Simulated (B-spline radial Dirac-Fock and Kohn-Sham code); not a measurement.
Ionisation energies of mendelevium ions, computed and tabulated

Calculated with a radial B-spline solver, using Dirac-Fock energy differences between relaxed states, corrected for Breit and QED terms. Each value is the difference of the configuration-average energies of two neighbouring ions in their tabulated ground configurations. Correlation and solid-state effects are left out. NIST's values refer to the lowest levels; many for high charge states are themselves semi-empirical or theoretical. Where a p, d or f shell is open in either ion the computed value averages over both j values and all terms, while the table refers to the lowest levels; that difference holds spin-orbit splitting (largest in heavy or highly charged ions), term energies where several electrons share open shells, and correlation, and it can reach 10 % or more.

```tsv
ion	configuration	computed (eV)	NIST (eV)	kind	NIST − computed (eV)
Md³²⁺	[Xe] 4f14 5d1	981.2	994 ± 4	theoretical	+12.83
Md³³⁺	[Xe] 4f14	1205.3	1160 ± 60	theoretical	-45.27
Md³⁴⁺	[Kr] 4d10 4f14 5s2 5p5	1244.9	1210 ± 60	theoretical	-34.88
Md³⁵⁺	[Kr] 4d10 4f14 5s2 5p4	1284.8	1250 ± 60	theoretical	-34.81
Md³⁶⁺	[Kr] 4d10 4f14 5s2 5p3	1325.1	1290 ± 60	theoretical	-35.06
Md³⁷⁺	[Kr] 4d10 4f14 5s2 5p2	1365.6	1430 ± 70	theoretical	+64.36
Md³⁸⁺	[Kr] 4d10 4f14 5s2 5p1	1406.5	1480 ± 70	theoretical	+73.47
Md³⁹⁺	[Kr] 4d10 4f14 5s2	1619.7	1620 ± 80	theoretical	+0.26
Md⁴⁰⁺	[Kr] 4d10 4f14 5s1	1666.3	1660 ± 80	theoretical	-6.29
Md⁴¹⁺	[Kr] 4d10 4f14	2002.5	1840 ± 90	theoretical	-162.54
Md⁴²⁺	[Kr] 4d10 4f13	2079.0	1930 ± 100	theoretical	-149.04
Md⁴³⁺	[Kr] 4d10 4f12	2156.6	2020 ± 100	theoretical	-136.60
Md⁴⁴⁺	[Kr] 4d10 4f11	2235.2	2110 ± 110	theoretical	-125.21
Md⁴⁵⁺	[Kr] 4d10 4f10	2314.9	2200 ± 110	theoretical	-114.85
Md⁴⁶⁺	[Kr] 4d10 4f9	2395.5	2290 ± 120	theoretical	-105.53
Md⁴⁷⁺	[Kr] 4d10 4f8	2477.2	2390 ± 120	theoretical	-87.25
Md⁴⁸⁺	[Kr] 4d10 4f7	2560.0	2480 ± 120	theoretical	-79.99
Md⁴⁹⁺	[Kr] 4d10 4f6	2643.8	2580 ± 120	theoretical	-63.76
Md⁵⁰⁺	[Kr] 4d10 4f5	2728.5	2680 ± 140	theoretical	-48.55
```

Q: Where in this range is the largest relative jump, and why?

A: From Md³²⁺ (981.2 eV) to Md³³⁺ (1205.3 eV), a factor of 1.23. The configuration goes from [Xe] 4f14 5d1 to [Xe] 4f14, so the next electron comes out of a deeper subshell.
